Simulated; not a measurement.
A set of 12 reactions (ligand exchange), with CCSD(T)/CBS values in kJ/mol:

| reaction | ΔE |
| --- | --- |
| `F[Si](F)(Cl)[SiH2]Cl` + `S[SiH2]Cl` → `F[Si](F)(Cl)S[SiH2]Cl` + `[SiH3]Cl` | -72.7 |
| `BC(C)(F)[SiH3]` + `OC[SiH](F)F` → `BOC[SiH](F)F` + `CC(F)[SiH3]` | -142.0 |
| `C[O][GeH]([CH3])[SiH3]` + `[OH][Al]([Cl])[Br]` → `[SiH3][O][Al]([Cl])[Br]` + `C[O][GeH2][CH3]` | -94.3 |
| `C[N](C)[SbH2]` + H₂Te → `[SbH2][TeH]` + `CNC` | -110.4 |
| `[OH][SbH][SiH3]` + `C=N[SiH2]N` → `C=N[SiH2]N[SiH3]` + `[OH][SbH2]` | -23.4 |
| `OC(O)C[SiH3]` + `C=C[Si](N)(O)F` → `C=C[Si](N)(F)O[SiH3]` + `CC(O)O` | -110.9 |
| `CCS[SiH3]` + `CS[Si]O` → `CS[Si]O[SiH3]` + `CCS` | -36.7 |
| `[F][AlH][GeH3]` + `CO[SiH2]S` → `CO[SiH2][S][GeH3]` + `[F][AlH2]` | -24.9 |
| `F[CH2][GeH3]` + `CCO` → `CC[O][GeH3]` + `CF` | -54.0 |
| `BC1BNC1` + `OC(F)Cl` → `BOC(F)Cl` + `B1CCN1` | -93.0 |
| `ClBC1CO1` + `O[SiH2][SiH3]` → `[SiH3][SiH2]OBCl` + `C1CO1` | -128.9 |
| `F[SiH2][SiH3]` + `[BH2][GeH2][OH]` → `[BH2][GeH2][O][SiH2]F` + SiH₄ | -138.3 |

Program: an electronic-structure code. Geometries: PBE0-D4/def2-TZVP. ΔE: electronic, gas phase. CCSD(T)/CBS adds triple-zeta CCSD(T) − MP2 to the extrapolated MP2 energy (def2 sets, frozen cores). This one scheme is used for every species. DFT in def2-TZVPP. Elements past krypton have def2 core potentials. For Br, Ge, Sb, Te outer-core shells are correlated without core-valence functions, which leaves a few kJ/mol of doubt a bond. Scalar relativity is left out up to krypton. One conformer a species, not always the lowest.

Task: Give the mean, mean absolute and largest difference (level minus CCSD(T)/CBS, kJ/mol) for: PBE-D4, PBE0-D4, ωB97M-V, PBE, r2SCAN, PBE0, HF/def2-TZVPP, MP2/def2-TZVPP, CCSD/def2-TZVPP, CCSD(T)/def2-TZVPP, HF/def2-QZVPP, SCS-MP2/def2-QZVPP, HF/CBS(def2), CCSD/CBS(def2). (Estimate.)

Result: The calculation gave: 
```
             level   mean  mean absolute  largest
            PBE-D4   13.1           13.8     28.3
           PBE0-D4    7.4            9.1     18.4
           ωB97M-V   -0.3            2.2     -4.1
               PBE   13.6           15.0     29.7
            r2SCAN    3.8            4.6      8.9
              PBE0    7.9           10.3     19.7
     HF/def2-TZVPP  -18.5           18.7    -34.9
    MP2/def2-TZVPP   -3.6            4.5    -10.1
   CCSD/def2-TZVPP   -3.0            4.6     -7.6
CCSD(T)/def2-TZVPP   -0.9            2.8      8.9
     HF/def2-QZVPP  -19.7           19.9    -38.0
SCS-MP2/def2-QZVPP   -6.5            6.8    -12.6
      HF/CBS(def2)  -19.9           20.0    -38.5
    CCSD/CBS(def2)   -2.1            2.6     -4.9
```

The largest T1 diagnostic in the set is 0.014, for `[OH][SbH][SiH3]` (customary mark 0.02).

CCSD(T)/CBS is a level of theory with its own doubt, and the functionals carry their triple-zeta basis error, so these figures describe this set and don't rank the functionals.

Wall times of runs on species here (3 to 15 atoms): PBE-D4/def2-TZVPP single point (48 runs), 0.3 to 8 s each on 2 to 4 threads, plus one NVIDIA H100 GPU for 3 of the runs; B97M-V/def2-TZVPP single point (40 runs), 0.9 to 29 s each on 2 to 4 threads; wB97M-V/def2-TZVPP single point (48 runs), 0.95 to 39 s each on 2 to 4 threads, plus one NVIDIA H100 GPU for 3 of the runs; MP2/def2-QZVPP single point (40 runs), 4.6 to 49 s each on 2 to 4 threads, plus one NVIDIA H100 GPU for 4 of the runs; PBE0-D4/def2-TZVP relaxation (48 runs), 1.4 s to 2.5 min each on 2 to 4 threads, plus one NVIDIA H100 GPU for 5 of the runs; PBE0-D4/def2-TZVP vibrational analysis (40 runs), 1.5 s to 6.6 min each on 2 to 4 threads, plus one NVIDIA H100 GPU for 2 of the runs. They ran on various AMD EPYC, Arm Neoverse and Intel Xeon processors (where recorded). Some hosts and some GPUs were shared, so the times are rough. The program was a development build.
